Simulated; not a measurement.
Consider the substitution at a C–Si bond: `OC[SiH](F)CF` + `N[SiH](O)F` → `N[SiH](F)OCF` + `OC[SiH2]F`.

Gas-phase electronic energies from the program, PBE0-D4/def2-TZVP geometries. CCSD(T)/CBS adds triple-zeta CCSD(T) − MP2 to the extrapolated MP2 energy (def2 sets, frozen cores). This one scheme is used for every species. DFT in def2-TZVPP. B3LYP here is the variant with VWN-RPA as its local correlation; programs differ in this. One conformer a species, not always the lowest.

`OC[SiH](F)CF`:

```xyz
12

O    -1.501   -0.949    1.057
C    -1.102    0.401    0.841
Si    0.664    0.466    0.216
F     1.546   -0.390    1.256
C     0.810   -0.388   -1.458
F     0.115    0.385   -2.389
H    -0.935   -1.326    1.735
H    -1.773    0.809    0.078
H    -1.245    1.018    1.739
H     1.211    1.845    0.156
H     0.363   -1.387   -1.438
H     1.847   -0.484   -1.794
```

`N[SiH](O)F`:

Z-matrix (Å, degrees):
```
Si
O 1 1.629
F 1 1.596 2 112.6
N 1 1.699 2 110.7 3 116.3
H 1 1.474 2 104.5 3 -115.6
H 2 0.959 1 117.0 3 -71.5
H 4 1.007 1 120.5 2 -153.1
H 4 1.006 1 121.6 2 56.5
```

`N[SiH](F)OCF`:

Cartesian coordinates in Å:
```
N -0.775 -1.019 1.726
Si -0.799 -0.181 0.268
F -1.157 1.374 0.385
O 0.740 -0.228 -0.308
C 1.278 0.644 -1.223
F 0.724 0.429 -2.464
H -0.025 -0.944 2.392
H -1.601 -1.443 2.111
H -1.812 -0.765 -0.627
H 2.349 0.446 -1.301
H 1.078 1.688 -0.959
```

`OC[SiH2]F`:

Z-matrix (Å, degrees):
```
C
Si 1 1.876
O 1 1.422 2 111.4
H 1 1.095 2 109.6 3 -117.9
H 1 1.100 2 111.0 3 125.2
F 2 1.608 1 106.2 3 -54.9
H 2 1.486 1 112.2 3 -172.8
H 2 1.482 1 111.8 3 61.8
H 3 0.961 1 108.4 2 58.0
```

Task: Is it downhill or uphill in electronic energy at CCSD(T)/CBS, and by how much? (Estimate.)

Result: Computed: Uphill: ΔE = +0.40 eV.

Task: What do these levels give: PBE0-D4, B3LYP-D4, B2PLYP, PBE, CCSD(T)/def2-TZVPP, MP2/def2-QZVPP? (Estimate.)

Result: the program gave: PBE0-D4 0.37, B3LYP-D4 0.35, B2PLYP 0.35, PBE 0.38, CCSD(T)/def2-TZVPP 0.35, MP2/def2-QZVPP 0.41 eV.

Largest T1 diagnostic among the species: 0.011.

In def2-TZVPP, CCSD(T) changes the Hartree–Fock value by +0.15 eV (the triples alone add +0.01 eV) and MP2 changes it by +0.18 eV.

Wall times of runs on species here (8 to 12 atoms): PBE0-D4/def2-TZVPP single point (4 runs), 2.2 to 4.2 s each on 2 to 4 threads; CCSD(T)/def2-QZVPP single point, 13 s on one NVIDIA H100 GPU, with 2 threads; PBE0-D4/def2-TZVP relaxation (4 runs), 35 to 51 s each on 2 to 4 threads; CCSD(T)/def2-TZVPP single point (4 runs), 3.2 s to 5.3 min each on 2 to 4 threads, plus one NVIDIA H100 GPU for one of the runs. They ran on various AMD EPYC, Arm Neoverse and Intel Xeon processors. The hosts and some GPUs were shared with other jobs. The program was a development build.
